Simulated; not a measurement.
Zr2+, configuration [Kr] 4d2 (the NIST ground configuration).

Calculated with a radial shooting solver on a logarithmic mesh with Libxc functionals: Dirac Kohn-Sham, PBEsol, spin-unpolarised, spherical densities, finite nucleus; open shells fill j = l - 1/2 first; Fermi nuclear charge, rms radius 4.2694 fm.

Energy parts (hartree):
| part | energy |
|---|---|
| total | -3596.13461 |
| kinetic | 3715.95119 |
| electron-nucleus | -8660.79915 |
| Hartree | 1460.39616 |
| exchange-correlation | -111.68281 |

Orbitals (lengths in bohr, moments of r in powers of bohr; r(max) is where P^2 peaks; r(90%) holds 90 % of the orbital's charge):
orbital  occ.  eigenvalue (hartree)  r(90%)      <r>   <1/r>   r(max)  small-component weight
1s1/2       2             -654.8594  0.0664  0.03708   41.24  0.02415                2.12e-02
2s1/2       2             -91.18301   0.251   0.1624   9.336   0.1371                4.30e-03
2p1/2       2             -83.53169   0.227   0.1387   9.312   0.1070                4.31e-03
2p3/2       4             -80.37964   0.233   0.1431   8.910   0.1106                4.18e-03
3s1/2       2             -15.37836   0.679   0.4586   3.159   0.4086                1.12e-03
3p1/2       2             -12.53029   0.690   0.4552   3.055   0.3964                1.07e-03
3p3/2       4             -12.02818   0.705   0.4657   2.958   0.4055                1.03e-03
3d3/2       4              -7.00170   0.725   0.4506   2.755   0.3456                9.16e-04
3d5/2       6              -6.90994   0.730   0.4541   2.730   0.3483                9.06e-04
4s1/2       2              -2.52979    1.77    1.212   1.121    1.078                2.36e-04
4p1/2       2              -1.76495    2.00    1.344  0.9987    1.162                1.94e-04
4p3/2       4              -1.69925    2.04    1.374  0.9724    1.188                1.86e-04
4d3/2       2              -0.63650    3.14    1.995  0.6618    1.558                9.28e-05
4d5/2       0              -0.63075    3.17    2.010  0.6563    1.571                9.15e-05

The highest occupied level is 4d3/2 at -17.320 eV. Summed over all electrons, <r^2> = 30.27 bohr^2, which gives a Langevin (diamagnetic) susceptibility term of -24 x 10^-6 cm^3/mol. The density falls to 0.001 e/bohr^3 at r = 3.63 bohr. The electron density at the nucleus is 7.461e+04 e/bohr^3. For comparison, the ionisation energy in NIST's Atomic Spectra Database is 23.170 eV (semi-empirical). In exact Kohn-Sham theory the highest level is minus the ionisation energy, but local and semilocal functionals leave it too shallow, through self-interaction and a potential that decays too fast; potentials with the right tail come closer.

Beside tabulated values, note that spin-unpolarised runs miss the spin-polarisation part of the exchange energy of open shells.

Timing: the run behind this took 0.14 s of wall time on one thread (processor not recorded).
